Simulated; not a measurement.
Relaxation of (EtBe-mu-NH2)2 (C₄H₁₄Be₂N₂) with RKS PBE-D4/def2-SVP.

```sh
$ dft run in.yaml --threads 4 --pin off --events-out ev --progress --plain --max-ram 4787MiB
```

```yaml
crystal:
  periodic: [false, false, false]
  atoms:
    - {symbol: Be, position_ang: [-1.490260, 0.610780, -0.270420]}
    - {symbol: Be, position_ang: [-0.060850, -0.809800, -0.891330]}
    - {symbol: C, position_ang: [-1.802140, 1.648890, 1.111910]}
    - {symbol: C, position_ang: [-0.671890, 1.298030, 2.096130]}
    - {symbol: C, position_ang: [1.429120, -1.683590, -0.526120]}
    - {symbol: C, position_ang: [2.730210, -0.942030, -0.872320]}
    - {symbol: N, position_ang: [-1.686940, -1.069390, -0.458110]}
    - {symbol: N, position_ang: [-0.346460, 0.744530, -1.520950]}
    - {symbol: H, position_ang: [-1.751460, 2.727970, 0.950770]}
    - {symbol: H, position_ang: [-2.740820, 1.511250, 1.652830]}
    - {symbol: H, position_ang: [-0.716200, 0.249700, 2.383740]}
    - {symbol: H, position_ang: [0.304770, 1.473690, 1.649690]}
    - {symbol: H, position_ang: [-0.736950, 1.898040, 3.005990]}
    - {symbol: H, position_ang: [-2.265240, -1.318810, -1.249260]}
    - {symbol: H, position_ang: [-1.984450, -1.689530, 0.283710]}
    - {symbol: H, position_ang: [1.501540, -2.666790, -1.002990]}
    - {symbol: H, position_ang: [1.489580, -1.921970, 0.542090]}
    - {symbol: H, position_ang: [2.781970, 0.012250, -0.352830]}
    - {symbol: H, position_ang: [2.795230, -0.746800, -1.941010]}
    - {symbol: H, position_ang: [3.607550, -1.525830, -0.586110]}
    - {symbol: H, position_ang: [0.362230, 1.465610, -1.556660]}
    - {symbol: H, position_ang: [-0.748540, 0.733820, -2.448740]}
basis:
  gaussian: {orbitals: def2-SVP}
hamiltonian: {xc: pbe, dispersion: d4}
scf: {lower_state_search: "off"}
output: {orbitals: {seedname: orbitals}}
relax: {f_tol: 0.02, max_steps: 100}
```

It took 26 s on 4 threads of Arm Neoverse V1 on a shared host.

Positions (Å) and forces (eV/Å) at steps 1, 2, 3, 4, 5, 6, 7, 8, 9, 10, 12 of 12:

```xyz
22
step=1 energy=-8144.9924 eV
Be   -1.490    0.611   -0.270   -1.053    1.091    0.587
Be   -0.061   -0.810   -0.891    1.112   -1.226   -0.313
C    -1.802    1.649    1.112    0.531   -0.717   -0.535
C    -0.672    1.298    2.096   -0.533    0.224   -0.342
C     1.429   -1.684   -0.526   -0.336    1.019   -0.302
C     2.730   -0.942   -0.872   -0.643   -0.405    0.164
N    -1.687   -1.069   -0.458    0.677    0.636    0.218
N    -0.346    0.745   -1.521   -0.047   -0.422    0.832
H    -1.751    2.728    0.951    0.022    0.656   -0.432
H    -2.741    1.511    1.653   -0.729   -0.277    0.101
H    -0.716    0.250    2.384    0.085   -0.764    0.324
H     0.305    1.474    1.650    0.819    0.107   -0.188
H    -0.737    1.898    3.006    0.141    0.278    0.651
H    -2.265   -1.319   -1.249   -0.454   -0.114   -0.805
H    -1.984   -1.690    0.284   -0.038   -0.300    0.601
H     1.502   -2.667   -1.003   -0.314   -0.631   -0.332
H     1.490   -1.922    0.542   -0.226   -0.181    0.692
H     2.782    0.012   -0.353    0.161    0.733    0.308
H     2.795   -0.747   -1.941    0.151    0.218   -0.735
H     3.608   -1.526   -0.586    0.642   -0.224    0.117
H     0.362    1.466   -1.557    0.500    0.437    0.169
H    -0.749    0.734   -2.449   -0.467   -0.137   -0.779
22
step=2 energy=-8145.2656 eV
Be   -1.542    0.639   -0.282    0.023    0.211    0.351
Be   -0.044   -0.861   -0.937    0.384   -0.174    0.159
C    -1.795    1.636    1.101    0.140   -0.176   -0.114
C    -0.668    1.309    2.120   -0.317    0.129   -0.232
C     1.425   -1.681   -0.541   -0.087    0.337   -0.191
C     2.737   -0.938   -0.883   -0.346   -0.295    0.107
N    -1.669   -1.052   -0.452   -0.056   -0.089    0.025
N    -0.345    0.724   -1.491    0.031    0.100   -0.052
H    -1.768    2.720    0.865    0.037    0.120   -0.043
H    -2.780    1.473    1.585   -0.111   -0.057    0.066
H    -0.692    0.249    2.434    0.006   -0.202    0.066
H     0.338    1.488    1.698    0.192    0.029   -0.074
H    -0.734    1.914    3.044    0.017    0.099    0.194
H    -2.271   -1.321   -1.240   -0.136   -0.076   -0.189
H    -1.943   -1.662    0.322   -0.022   -0.070    0.148
H     1.429   -2.678   -1.032    0.009   -0.162   -0.069
H     1.419   -1.930    0.544   -0.044   -0.024    0.119
H     2.803    0.033   -0.360    0.020    0.205    0.098
H     2.815   -0.726   -1.964    0.030    0.059   -0.209
H     3.639   -1.515   -0.603    0.204   -0.054    0.031
H     0.382    1.444   -1.489    0.116    0.099    0.036
H    -0.738    0.735   -2.440   -0.089   -0.008   -0.228
22
step=3 energy=-8145.2866 eV
Be   -1.522    0.637   -0.264   -0.017    0.074    0.084
Be   -0.030   -0.864   -0.933    0.102   -0.067   -0.006
C    -1.798    1.637    1.101    0.031   -0.019    0.021
C    -0.683    1.329    2.135   -0.095    0.042   -0.068
C     1.423   -1.691   -0.559    0.047    0.054   -0.070
C     2.735   -0.949   -0.891   -0.108   -0.086    0.041
N    -1.661   -1.061   -0.445   -0.077   -0.075   -0.020
N    -0.332    0.729   -1.492   -0.001    0.072   -0.079
H    -1.776    2.723    0.851    0.004   -0.025    0.014
H    -2.792    1.462    1.575    0.028    0.004   -0.006
H    -0.697    0.263    2.456    0.003    0.005    0.008
H     0.333    1.514    1.720    0.000    0.003    0.009
H    -0.757    1.938    3.064    0.007   -0.002    0.007
H    -2.268   -1.331   -1.237    0.018    0.002    0.027
H    -1.933   -1.670    0.335    0.014    0.020   -0.004
H     1.421   -2.691   -1.059    0.007    0.011    0.016
H     1.404   -1.949    0.529    0.011   -0.008   -0.008
H     2.797    0.026   -0.361    0.010    0.005   -0.002
H     2.815   -0.723   -1.977    0.004    0.003    0.003
H     3.651   -1.518   -0.616    0.007    0.011   -0.004
H     0.399    1.450   -1.487   -0.009   -0.018    0.011
H    -0.731    0.740   -2.445    0.013   -0.004    0.028
22
step=4 energy=-8145.2898 eV
Be   -1.515    0.638   -0.255    0.009    0.000    0.004
Be   -0.020   -0.868   -0.938   -0.007    0.001   -0.010
C    -1.806    1.640    1.102    0.013    0.010    0.040
C    -0.700    1.349    2.149   -0.018    0.008   -0.015
C     1.428   -1.702   -0.577    0.052   -0.014   -0.014
C     2.740   -0.963   -0.902   -0.023   -0.009    0.002
N    -1.653   -1.064   -0.441   -0.029   -0.030   -0.011
N    -0.326    0.731   -1.488    0.000    0.028   -0.027
H    -1.789    2.725    0.848   -0.006   -0.017    0.004
H    -2.802    1.459    1.569    0.015    0.006   -0.011
H    -0.707    0.285    2.476    0.001    0.024   -0.002
H     0.320    1.541    1.744   -0.023    0.000    0.012
H    -0.787    1.961    3.076   -0.004   -0.008   -0.018
H    -2.265   -1.336   -1.227    0.016    0.006    0.031
H    -1.918   -1.672    0.344    0.008    0.012   -0.012
H     1.424   -2.699   -1.084    0.003    0.017    0.009
H     1.410   -1.971    0.508    0.002   -0.003   -0.017
H     2.805    0.010   -0.365    0.003   -0.020   -0.012
H     2.822   -0.727   -1.986    0.003   -0.004    0.021
H     3.658   -1.533   -0.632   -0.017    0.006   -0.004
H     0.407    1.451   -1.481   -0.011   -0.014    0.000
H    -0.726    0.747   -2.441    0.013    0.001    0.030
22
step=5 energy=-8145.2937 eV
Be   -1.497    0.637   -0.235    0.019   -0.049   -0.053
Be   -0.002   -0.876   -0.944   -0.080    0.052   -0.013
C    -1.826    1.648    1.106   -0.002    0.019    0.028
C    -0.743    1.396    2.182    0.043   -0.003    0.047
C     1.443   -1.729   -0.620    0.002   -0.067    0.042
C     2.757   -0.995   -0.932    0.071    0.059   -0.026
N    -1.632   -1.069   -0.424    0.043    0.028    0.002
N    -0.309    0.735   -1.473    0.001   -0.036    0.045
H    -1.825    2.729    0.836   -0.003   -0.009   -0.003
H    -2.830    1.456    1.551    0.008    0.001   -0.007
H    -0.732    0.336    2.525   -0.010    0.033   -0.011
H     0.284    1.605    1.802   -0.043    0.001    0.006
H    -0.865    2.018    3.100   -0.009   -0.018   -0.040
H    -2.256   -1.344   -1.200    0.002    0.003    0.019
H    -1.884   -1.676    0.366   -0.001    0.001   -0.015
H     1.427   -2.714   -1.150   -0.002    0.022   -0.001
H     1.429   -2.027    0.458    0.001    0.007   -0.029
H     2.834   -0.034   -0.376   -0.007   -0.035   -0.015
H     2.839   -0.734   -2.011   -0.006   -0.012    0.029
H     3.672   -1.576   -0.678   -0.025    0.000   -0.005
H     0.427    1.451   -1.460   -0.008   -0.003   -0.010
H    -0.711    0.762   -2.423    0.006    0.008    0.010
22
step=6 energy=-8145.2980 eV
Be   -1.465    0.632   -0.201    0.012   -0.051   -0.050
Be    0.029   -0.886   -0.947   -0.087    0.060   -0.002
C    -1.863    1.662    1.110    0.018    0.019    0.049
C    -0.822    1.481    2.242    0.055    0.019    0.082
C     1.469   -1.776   -0.693   -0.067   -0.118    0.098
C     2.789   -1.052   -0.991    0.149    0.113   -0.048
N    -1.591   -1.077   -0.392    0.076    0.051    0.015
N    -0.276    0.739   -1.439    0.011   -0.076    0.078
H    -1.888    2.736    0.811    0.006   -0.023   -0.005
H    -2.880    1.449    1.516    0.033   -0.005   -0.008
H    -0.785    0.431    2.614   -0.023    0.055   -0.018
H     0.215    1.719    1.905   -0.091   -0.001    0.005
H    -1.009    2.122    3.138    0.000   -0.067   -0.109
H    -2.235   -1.353   -1.150   -0.004    0.000    0.015
H    -1.822   -1.683    0.406   -0.010   -0.007   -0.024
H     1.426   -2.735   -1.268   -0.002    0.061    0.016
H     1.469   -2.127    0.372   -0.003    0.025   -0.078
H     2.893   -0.115   -0.395   -0.017   -0.071   -0.035
H     2.862   -0.746   -2.060   -0.007   -0.023    0.057
H     3.699   -1.659   -0.775   -0.048    0.015   -0.014
H     0.464    1.451   -1.416   -0.004    0.009   -0.020
H    -0.682    0.787   -2.387    0.002    0.014   -0.004
22
step=7 energy=-8145.3005 eV
Be   -1.449    0.628   -0.185    0.003   -0.023   -0.019
Be    0.044   -0.889   -0.942   -0.046    0.037    0.007
C    -1.879    1.667    1.110    0.017    0.017    0.055
C    -0.860    1.520    2.268    0.033    0.037    0.065
C     1.481   -1.795   -0.721   -0.054   -0.106    0.083
C     2.805   -1.078   -1.022    0.119    0.091   -0.035
N    -1.570   -1.080   -0.374    0.054    0.037    0.002
N    -0.256    0.740   -1.417    0.003   -0.066    0.049
H    -1.915    2.737    0.796    0.008   -0.031   -0.002
H    -2.901    1.445    1.499    0.040   -0.002   -0.012
H    -0.815    0.476    2.656   -0.021    0.054   -0.016
H     0.179    1.773    1.950   -0.090   -0.006    0.008
H    -1.082    2.171    3.149    0.014   -0.079   -0.111
H    -2.222   -1.356   -1.126    0.000    0.001    0.015
H    -1.794   -1.688    0.424   -0.007   -0.002   -0.023
H     1.420   -2.739   -1.321    0.000    0.065    0.027
H     1.492   -2.173    0.334   -0.002    0.029   -0.087
H     2.928   -0.158   -0.404   -0.015   -0.073   -0.041
H     2.864   -0.746   -2.084   -0.005   -0.023    0.062
H     3.710   -1.701   -0.835   -0.051    0.025   -0.015
H     0.485    1.450   -1.389   -0.004    0.005   -0.014
H    -0.662    0.798   -2.365    0.004    0.012    0.000
22
step=8 energy=-8145.3035 eV
Be   -1.427    0.623   -0.158   -0.034    0.025    0.005
Be    0.067   -0.891   -0.925    0.013   -0.023   -0.021
C    -1.902    1.675    1.112    0.014    0.002    0.033
C    -0.916    1.572    2.302   -0.009    0.049    0.035
C     1.498   -1.820   -0.753   -0.024   -0.067    0.039
C     2.827   -1.113   -1.068    0.063    0.039   -0.008
N    -1.541   -1.083   -0.351    0.007   -0.009    0.024
N    -0.229    0.739   -1.384    0.020   -0.003    0.009
H    -1.950    2.737    0.776    0.007   -0.031    0.000
H    -2.931    1.440    1.477    0.038   -0.001   -0.014
H    -0.863    0.538    2.712   -0.010    0.031   -0.003
H     0.124    1.841    2.008   -0.053   -0.004    0.011
H    -1.180    2.237    3.160    0.026   -0.069   -0.082
H    -2.198   -1.353   -1.101    0.009    0.004    0.007
H    -1.763   -1.698    0.441   -0.004    0.000   -0.008
H     1.408   -2.742   -1.385   -0.003    0.066    0.046
H     1.532   -2.233    0.288   -0.006    0.023   -0.074
H     2.982   -0.219   -0.421   -0.005   -0.066   -0.051
H     2.860   -0.747   -2.120    0.006   -0.017    0.063
H     3.726   -1.760   -0.929   -0.060    0.047   -0.016
H     0.512    1.449   -1.352    0.002    0.004   -0.004
H    -0.636    0.809   -2.330    0.002    0.000    0.010
22
step=9 energy=-8145.3041 eV
Be   -1.418    0.621   -0.146    0.044    0.014    0.076
Be    0.081   -0.895   -0.922    0.056    0.003    0.070
C    -1.918    1.677    1.110   -0.017    0.014    0.014
C    -0.957    1.606    2.321   -0.019    0.042    0.024
C     1.506   -1.835   -0.775    0.006   -0.065   -0.014
C     2.839   -1.138   -1.103    0.047    0.012    0.002
N    -1.519   -1.087   -0.328   -0.030   -0.002   -0.055
N    -0.202    0.742   -1.354   -0.043   -0.011   -0.057
H    -1.973    2.734    0.756    0.003   -0.022    0.008
H    -2.951    1.434    1.456    0.028    0.006   -0.006
H    -0.899    0.579    2.748   -0.003    0.019   -0.006
H     0.084    1.887    2.046   -0.033   -0.007    0.007
H    -1.250    2.278    3.163    0.024   -0.055   -0.066
H    -2.182   -1.360   -1.071   -0.002   -0.007    0.003
H    -1.735   -1.701    0.466    0.006    0.008    0.001
H     1.394   -2.743   -1.424    0.011    0.052    0.048
H     1.554   -2.269    0.256   -0.012    0.025   -0.060
H     3.020   -0.262   -0.438   -0.010   -0.064   -0.054
H     2.853   -0.746   -2.146    0.008   -0.017    0.063
H     3.731   -1.800   -1.001   -0.071    0.059   -0.011
H     0.542    1.450   -1.310   -0.002   -0.009    0.009
H    -0.602    0.829   -2.303    0.009    0.006    0.006
22
step=10 energy=-8145.3053 eV
Be   -1.403    0.619   -0.129   -0.019    0.022    0.006
Be    0.095   -0.895   -0.905    0.024   -0.021   -0.017
C    -1.927    1.680    1.112   -0.005    0.002    0.006
C    -0.982    1.628    2.336   -0.015    0.040    0.037
C     1.515   -1.845   -0.785    0.004   -0.047    0.000
C     2.848   -1.153   -1.124    0.059    0.011    0.006
N    -1.509   -1.088   -0.321   -0.001    0.003   -0.005
N    -0.191    0.742   -1.342   -0.011    0.003   -0.009
H    -1.987    2.733    0.748    0.005   -0.020    0.009
H    -2.962    1.431    1.446    0.025    0.003   -0.005
H    -0.920    0.606    2.772   -0.003    0.014   -0.007
H     0.060    1.917    2.071   -0.024   -0.005    0.004
H    -1.292    2.304    3.167    0.021   -0.041   -0.047
H    -2.169   -1.356   -1.068    0.008    0.003    0.002
H    -1.729   -1.707    0.469    0.004    0.006    0.002
H     1.386   -2.743   -1.443    0.006    0.047    0.038
H     1.572   -2.292    0.238   -0.001    0.018   -0.042
H     3.048   -0.291   -0.447   -0.013   -0.058   -0.049
H     2.849   -0.743   -2.159    0.003   -0.019    0.054
H     3.736   -1.825   -1.048   -0.068    0.053   -0.007
H     0.552    1.450   -1.299   -0.005   -0.010    0.007
H    -0.594    0.828   -2.289    0.006   -0.005    0.017
22
step=12 energy=-8145.3060 eV
Be   -1.399    0.621   -0.124   -0.002    0.001    0.002
Be    0.103   -0.894   -0.902    0.003   -0.001    0.000
C    -1.934    1.682    1.113    0.008   -0.001    0.007
C    -0.999    1.638    2.344   -0.005   -0.003   -0.011
C     1.520   -1.849   -0.792   -0.007    0.001   -0.004
C     2.853   -1.165   -1.140    0.004    0.004   -0.002
N    -1.500   -1.087   -0.315    0.003    0.004    0.000
N    -0.183    0.744   -1.332   -0.001   -0.002    0.005
H    -1.995    2.733    0.746    0.000    0.001   -0.001
H    -2.969    1.429    1.440   -0.002   -0.001    0.000
H    -0.935    0.618    2.783   -0.001   -0.001    0.001
H     0.043    1.931    2.086    0.001    0.001    0.000
H    -1.317    2.313    3.169   -0.002    0.003    0.003
H    -2.159   -1.358   -1.062   -0.001   -0.002    0.000
H    -1.720   -1.704    0.476    0.000    0.000   -0.001
H     1.383   -2.747   -1.445   -0.001   -0.002   -0.001
H     1.582   -2.294    0.231   -0.001   -0.001    0.005
H     3.063   -0.306   -0.465    0.001    0.004    0.002
H     2.848   -0.753   -2.173   -0.001    0.000   -0.004
H     3.736   -1.839   -1.073    0.002   -0.004    0.001
H     0.561    1.451   -1.283    0.000    0.001    0.000
H    -0.581    0.835   -2.281    0.001    0.001   -0.002
```
